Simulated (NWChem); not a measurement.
Molecule: AlAsH6; SMILES of its parts [AlH3].[AsH3]

```xyz
8

Al     0.0000     1.9307    -0.1845
H      0.0174     2.5671     1.2841
H      1.3682     1.8635    -1.0126
H     -1.3869     1.8671    -0.9813
As     0.0044    -0.5851     0.5895
H     -1.1290    -1.1096     1.4388
H      1.1418    -1.1082     1.4342
H      0.0029    -1.6871    -0.4433
```
Atoms are numbered in this order, from 1.

All runs: NWChem. All runs use the structure optimised with PBE0/def2-SVP. GIAO values for the isolated, static molecule; σ is the absolute isotropic shielding, δ = σ(reference) − σ with the isolated reference molecule computed at the same levels (1H: tetramethylsilane).

Q: Predict the results for PBE0/pcSseg-1. Quantities: σ Al1 (ppm); δ H2 (ppm); σ As5 (ppm); δ H6 (ppm).

A: 
```
Property     Result
-----------  ------
σ Al1 (ppm)   445.2
δ H2 (ppm)     4.06
σ As5 (ppm)  1770.5
δ H6 (ppm)     3.58
```
